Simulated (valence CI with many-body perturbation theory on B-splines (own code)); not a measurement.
**Ac39+: E2, M1 decay**

Method: configuration interaction combined with many-body perturbation theory (CI+MBPT): four valence electrons over a frozen Dirac-Fock core [Kr] 4d10, a basis of 7 s, 7 p, 7 d, 7 f, 4 g, 2 h functions for each j, with the one-electron correlation potential Σ1 (screened to all orders), the two-electron term Σ2, the three-electron term Σ3, Breit, model QED; selected single and double excitations, second order for the rest, scaled by the run's own slope (own B-spline code, finite nucleus).

No measured spectrum was set against this ion. As an estimate, large intervals hold to a few tenths of a per cent, small ones and those within an open d or f shell to about a per cent. Excitations out of the core, of the other parity, are not computed and may begin above about 231 eV (a cautious bound); beyond it only levels of the ground parity were kept, without lifetimes.

Lines 1 to 50 of 120 in falling wavelength, among levels below 1866.5 × 10³ cm⁻¹, chosen from the decays that carry over 1 % of a level's rate. Wavelengths and rates use the calculated energies. Electric multipoles are in the length gauge, E1 and E2 with the static RPA response of the core. S is in atomic units (e²a₀⁴ for E2 and M2, e²a₀⁶ for E3), for M1 in squared Bohr magnetons. Weak lines are less certain than strong ones. Lines between different terms over intervals too small for the method are left out, as are lines whose strength nearly cancels. Where a level lies close to another of its J and parity, the split of strength between their lines is uncertain.

Levels are named by their leading jj configuration (3d3/2^4 stands for four electrons in 3d with j = 3/2), which in mixed levels can hold well under half, so a name can repeat and another be missing. Letters in brackets count levels of one name in rising energy.

```csv
λ vac (nm),Upper,Lower,Type,A (s⁻¹),S (a.u.)
1401,(4f5/2^3 4f7/2) J=8,(4f5/2^3 4f7/2) J=7,M1,4.22e+00,7.31e+00
884.0,(4f5/2^3 4f7/2) J=7,(4f5/2^3 4f7/2) J=6 [a],M1,3.25e+01,1.25e+01
707.5,(4f5/2^2 4f7/2^2) J=0 [a],(4f5/2^2 4f7/2^2) J=1 [a],M1,9.85e+01,1.29e+00
560.1,(4f5/2^3 4f7/2) J=3 [a],(4f5/2^3 4f7/2) J=4 [a],M1,1.17e+02,5.33e+00
515.5,(4f5/2^2 4f7/2^2) J=3 [b],(4f5/2^3 4f7/2) J=4 [c],M1,1.02e+02,3.62e+00
407.2,(4f5/2^4) J=0,(4f5/2^3 4f7/2) J=1 [a],M1,4.00e-01,1.00e-03
391.4,(4f5/2^3 4f7/2) J=2 [b],(4f5/2^3 4f7/2) J=1 [a],M1,6.53e+01,7.25e-01
343.6,(4f5/2^3 4f7/2) J=4 [a],(4f5/2^3 4f7/2) J=5 [a],M1,2.34e+02,3.16e+00
336.5,(4f5/2^2 4f7/2^2) J=5 [c],(4f5/2^2 4f7/2^2) J=4 [a],M1,5.27e+02,8.19e+00
333.6,(4f5/2^2 4f7/2^2) J=9,(4f5/2^2 4f7/2^2) J=8 [a],M1,2.20e+02,5.76e+00
312.0,(4f5/2^3 4f7/2) J=6 [a],(4f5/2^3 4f7/2) J=5 [a],M1,1.17e+03,1.71e+01
289.0,(4f5/2^2 4f7/2^2) J=5 [c],(4f5/2^3 4f7/2) J=4 [c],M1,1.65e+02,1.62e+00
276.5,(4f5/2^2 4f7/2^2) J=5 [a],(4f5/2^3 4f7/2) J=4 [b],M1,6.66e+02,5.74e+00
266.6,(4f5/2^2 4f7/2^2) J=2 [c],(4f5/2^3 4f7/2) J=1 [b],M1,9.05e+02,3.18e+00
259.9,(4f5/2^2 4f7/2^2) J=0 [a],(4f5/2^3 4f7/2) J=1 [b],M1,2.82e+02,1.84e-01
248.6,(4f5/2^2 4f7/2^2) J=5 [b],(4f5/2^3 4f7/2) J=4 [b],M1,4.02e+02,2.52e+00
241.4,(4f5/2^2 4f7/2^2) J=8 [b],(4f5/2^2 4f7/2^2) J=7 [a],M1,6.72e+02,5.96e+00
241.1,(4f5/2^2 4f7/2^2) J=5 [b],(4f5/2^2 4f7/2^2) J=6 [a],M1,1.49e+02,8.55e-01
235.5,(4f5/2^3 4f7/2) J=4 [b],(4f5/2^3 4f7/2) J=3 [b],M1,1.55e+03,6.76e+00
227.6,(4f5/2^2 4f7/2^2) J=2 [d],(4f5/2^3 4f7/2) J=1 [b],M1,3.44e+02,7.51e-01
226.9,(4f5/2^4) J=2,(4f5/2^4) J=4,E2,3.41e-02,9.17e-03
224.5,(4f5/2^3 4f7/2) J=5 [b],(4f5/2^3 4f7/2) J=6 [a],M1,2.29e+02,1.06e+00
217.7,(4f5/2^2 4f7/2^2) J=3 [b],(4f5/2^3 4f7/2) J=4 [b],M1,1.25e+02,3.34e-01
213.1,(4f5/2^3 4f7/2) J=4 [c],(4f5/2^3 4f7/2) J=5 [b],M1,5.06e+02,1.64e+00
210.6,(4f5/2^3 4f7/2) J=5 [b],(4f5/2^3 4f7/2) J=4 [a],M1,1.16e+03,4.40e+00
199.9,(4f5/2^3 4f7/2) J=4 [b],(4f5/2^3 4f7/2) J=3 [a],M1,6.61e+02,1.76e+00
171.6,(4f5/2^3 4f7/2) J=1 [b],(4f5/2^3 4f7/2) J=2 [b],M1,3.09e+02,1.73e-01
171.0,(4f5/2^3 4f7/2) J=1 [a],(4f5/2^4) J=2,M1,4.89e+03,2.72e+00
169.6,(4f5/2^2 4f7/2^2) J=4 [b],(4f5/2^3 4f7/2) J=4 [b],M1,8.35e+02,1.36e+00
168.7,(4f5/2^3 4f7/2) J=1 [b],(4f5/2^4) J=0,M1,6.23e+03,3.33e+00
167.9,(4f5/2^3 4f7/2) J=6 [b],(4f5/2^3 4f7/2) J=5 [b],M1,5.33e+02,1.22e+00
165.0,(4f5/2^2 4f7/2^2) J=5 [b],(4f5/2^3 4f7/2) J=5 [b],M1,3.43e+03,6.29e+00
157.0,(4f5/2^2 4f7/2^2) J=6 [a],(4f5/2^3 4f7/2) J=6 [a],M1,2.41e+03,4.50e+00
149.3,(4f5/2^2 4f7/2^2) J=7 [a],(4f5/2^3 4f7/2) J=7,M1,5.06e+03,9.37e+00
148.5,(4f5/2^3 4f7/2) J=5 [a],(4f5/2^4) J=4,M1,1.30e+04,1.73e+01
147.3,(4f5/2^3 4f7/2) J=4 [b],(4f5/2^3 4f7/2) J=4 [a],M1,9.46e+02,1.01e+00
144.9,(4f5/2^3 4f7/2) J=4 [c],(4f5/2^3 4f7/2) J=3 [b],M1,4.11e+03,4.17e+00
142.7,(4f5/2^2 4f7/2^2) J=8 [a],(4f5/2^3 4f7/2) J=8,M1,8.07e+03,1.48e+01
142.3,(4f5/2^3 4f7/2) J=3 [a],(4f5/2^4) J=2,M1,1.46e+03,1.09e+00
140.4,(4f5/2^2 4f7/2^2) J=2 [a],(4f5/2^3 4f7/2) J=2 [b],M1,2.03e+03,1.04e+00
136.8,(4f5/2^3 4f7/2) J=2 [a],(4f5/2^4) J=2,M1,5.43e+03,2.58e+00
135.3,(4f5/2^2 4f7/2^2) J=4 [a],(4f5/2^3 4f7/2) J=3 [b],M1,1.57e+03,1.30e+00
134.9,(4f5/2^2 4f7/2^2) J=3 [a],(4f5/2^3 4f7/2) J=2 [b],M1,6.16e+02,3.92e-01
130.6,(4f5/2^3 4f7/2) J=4 [c],(4f5/2^3 4f7/2) J=3 [a],M1,2.05e+02,1.52e-01
130.6,(4f5/2^3 4f7/2) J=5 [b],(4f5/2^3 4f7/2) J=5 [a],M1,8.03e+02,7.29e-01
129.9,(4f5/2^2 4f7/2^2) J=2 [b],(4f5/2^3 4f7/2) J=2 [b],M1,5.99e+03,2.43e+00
129.5,(4f5/2^2 4f7/2^2) J=8 [a],(4f5/2^3 4f7/2) J=7,M1,3.94e+03,5.39e+00
129.2,(4f5/2^2 4f7/2^2) J=2 [a],(4f5/2^3 4f7/2) J=3 [b],M1,3.52e+03,1.41e+00
128.5,(4f5/2^3 4f7/2) J=3 [b],(4f5/2^4) J=2,M1,1.24e+04,6.85e+00
127.7,(4f5/2^2 4f7/2^2) J=7 [a],(4f5/2^3 4f7/2) J=6 [a],M1,1.01e+04,1.17e+01
```

The calculation behind this took 2.8 min of wall time on one thread of Intel Xeon at 2.3 GHz. The host was shared with other jobs, which can slow a run.
